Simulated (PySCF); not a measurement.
C$_{4}$H$_{3}$S, charge -1, singlet, at a GFN2-xTB geometry (in this run its highest filled SCF level lies above zero, so its values depend strongly on the basis, on diffuse functions most of all); TPSS/6-31G* in PySCF.

This input is right and runs as meant.

The PySCF input:
```python
from pyscf import gto, scf, dft

mol = gto.Mole()
mol.atom = '''
    S    -0.000828    0.052673    1.184693
    C    -0.014587    1.382577   -0.007520
    C     0.012791   -1.212093   -0.003802
    C    -0.007513    0.738672   -1.228508
    C     0.007464   -0.680177   -1.251335
    H     0.023606   -2.243764    0.307910
    H    -0.013331    1.310268   -2.157988
    H     0.014035   -1.283140   -2.158023
'''
mol.basis = '6-31g*'
mol.charge = -1
mol.spin = 0
mol.verbose = 4
mol.build()

mf = dft.RKS(mol)
mf.xc = 'tpss'
mf.kernel()
```

It converges to -552.39067 Eh.

Edit:
```diff
 mf = dft.RKS(mol)
-mf.xc = 'tpss'
+mf.xc = 'tpss,'
 mf.kernel()
```

Task: Predict the outcome of the edited job.

Result: A comma was put behind the name, which keeps the exchange part alone. The run ends without an error, but with the wrong result: -550.83659 Eh against -552.39067 Eh for the correct input (975.2 kcal/mol). Signs: functional in use tpss, in place of tpss.

Edit:
```diff
 mf = dft.RKS(mol)
-mf.xc = 'tpss'
+mf.xc = 'tpss,lyp'
 mf.kernel()
```

Task: What happens when this is run?

Result: The correlation part of another functional was typed. The run ends without an error, but with the wrong result: -552.42425 Eh against -552.39067 Eh for the correct input (-21.07 kcal/mol). Signs: functional in use tpss,lyp in place of tpss.
